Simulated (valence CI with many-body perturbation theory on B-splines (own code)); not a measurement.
**Bh LXXXV: magnetic and hyperfine properties of the levels**

Method: configuration interaction combined with many-body perturbation theory (CI+MBPT): five valence electrons over a frozen Dirac-Fock core [Ar], a basis of 7 s, 7 p, 8 d, 6 f, 4 g, 1 h functions for each j, with the one-electron correlation potential Σ1 (screened to all orders), the two-electron term Σ2, the three-electron term Σ3, Breit, model QED; selected single and double excitations, second order for the rest, scaled by the run's own slope (own B-spline code, finite nucleus).

The last digits are not significant, and no measured levels were compared; by estimate large intervals hold to a few tenths of a per cent, small ones and those within an open d or f shell to about a per cent. Excitations out of the core, of the other parity, are not computed and may begin above about 415 eV (a cautious bound); beyond it only levels of the ground parity were kept, without lifetimes. Only levels of the ground parity were solved; by the run's estimate the other parity begins above the list, which can be wrong where configurations are misplaced.

A/g_I is the dipole constant over the nuclear g factor μ/I (μ in nuclear magnetons, uniformly magnetised nucleus), B/Q the quadrupole constant per barn. Both hold the static response of the core; the bare values leave it out. Large factors of s and p1/2 electrons are usually good to 5 to 10 %; those of open d and f shells near neutrality can be off by tens of per cent, and small factors of p3/2, d and f electrons come from cancelling terms and can be off by a factor of two or in sign, in half-filled shells by more. B is blank for J = 1/2, where it vanishes, and for nearly pure S terms. Energies count from the lowest level.

Levels are named by their leading jj configuration (3d3/2^4 stands for four electrons in 3d with j = 3/2), which in mixed levels can hold well under half, so a name can repeat and another be missing. Letters in brackets count levels of one name in rising energy.

```
                      Level  E (eV)      g  A/g_I (MHz)  A/g_I bare  B/Q (MHz/b)  B/Q bare
      (3d3/2^4 3d5/2) J=5/2    0.00  1.193       140000      144000       300000    298000
(3d3/2^3 3d5/2^2) J=5/2 [a]  382.84  1.287        75600       80500        87300     86100
   (3d3/2^3 3d5/2^2) J=11/2  396.91  1.068       214000      217000       -61300    -63500
(3d3/2^3 3d5/2^2) J=7/2 [a]  398.29  1.147       159000      163000       312000    312000
(3d3/2^3 3d5/2^2) J=3/2 [a]  403.88  1.075       219000      222000       263000    262000
    (3d3/2^3 3d5/2^2) J=9/2  408.99  1.107       188000      191000       333000    332000
(3d3/2^3 3d5/2^2) J=5/2 [b]  417.32  1.102       192000      195000       -38400    -38000
(3d3/2^3 3d5/2^2) J=7/2 [b]  423.38  1.039       234000      237000      -360000   -359000
    (3d3/2^3 3d5/2^2) J=1/2  428.62  1.647      -131000     -122000                       
(3d3/2^3 3d5/2^2) J=3/2 [b]  458.14  0.802       381000      381000      -380000   -379000
(3d3/2^2 3d5/2^3) J=5/2 [a]  780.22  1.328        40000       45000         6270      6290
   (3d3/2^2 3d5/2^3) J=11/2  790.65  1.077       206000      209000         1690      1720
(3d3/2^2 3d5/2^3) J=7/2 [a]  793.55  1.193       130000      134000        -3710     -3710
(3d3/2^2 3d5/2^3) J=9/2 [a]  795.14  1.124       175000      178000       -10500    -10500
   (3d3/2^2 3d5/2^3) J=13/2  795.73  1.049       224000      227000         80.3       103
    (3d3/2^2 3d5/2^3) J=1/2  808.21  0.373       668000      665000                       
(3d3/2^2 3d5/2^3) J=5/2 [b]  809.09  1.008       251000      254000        -7850     -7750
(3d3/2^2 3d5/2^3) J=3/2 [a]  809.44  1.136       168000      172000         34.8     -63.7
(3d3/2^2 3d5/2^3) J=9/2 [b]  816.05  1.076       207000      210000         2630      2640
(3d3/2^2 3d5/2^3) J=7/2 [b]  819.41  0.961       282000      284000        -2260     -2260
(3d3/2^2 3d5/2^3) J=3/2 [b]  824.01  0.849       354000      355000        11400     11600
(3d3/2^2 3d5/2^3) J=5/2 [c]  826.45  1.035       234000      236000         5840      5720
```

Time and hardware: the calculation behind this took 36 s (wall time) on one thread of Intel Xeon at 2.3 GHz. The host was shared with other jobs.
